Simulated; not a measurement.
The structure below was handed to an optimiser as a first guess. Cl2H2O2Ti (intended: SMILES [OH][Ti]([OH])([Cl])[Cl]), every atom displaced at random, sigma 0.45 A.

```xyz
7

O     -0.4553    -1.7757    -1.1647
Ti    -0.8604     0.4992     0.0707
O      1.7690     0.4811     0.9282
Cl     0.0336     1.2671    -2.1321
Cl    -2.1054     0.2255     1.5775
H      0.2993    -1.5705     0.4668
H      1.3193     0.8733     0.2535
```
Charge 0, spin multiplicity 1.

Q: Describe the outcome of relaxing it with PBE0/def2-TZVP, restricted as run.

A: After 26 energy evaluations the energy has fallen by 1303.4 kJ/mol and the intended bonds are there. Against the start: No longer counted as bonds: Ti2–H7 (2.22 → 2.58 Å). Newly counted as bonds: O1–H6 (1.81 → 0.96 Å), Ti2–O3 (2.77 → 1.76 Å). The end point (Cs): minimum.

Final geometry:
```xyz
7

O     -0.4042    -1.6020    -0.4091
Ti    -0.3282     0.1386    -0.1041
O      1.2491     0.5349     0.5677
Cl    -0.6131     1.2517    -1.9804
Cl    -1.8913     0.7274     1.3282
H      0.2156    -2.3238    -0.2844
H      1.7721     1.2733     0.8821
```

Bonds are judged by distance (1.2 times the sum of covalent radii, 1.32 for bridging hydrogen, 1.5 where pieces are held stiffly; atoms across a flat four-ring of two O, N, S or halogen bridges, and doubly bridged s-block atoms, are not joined).
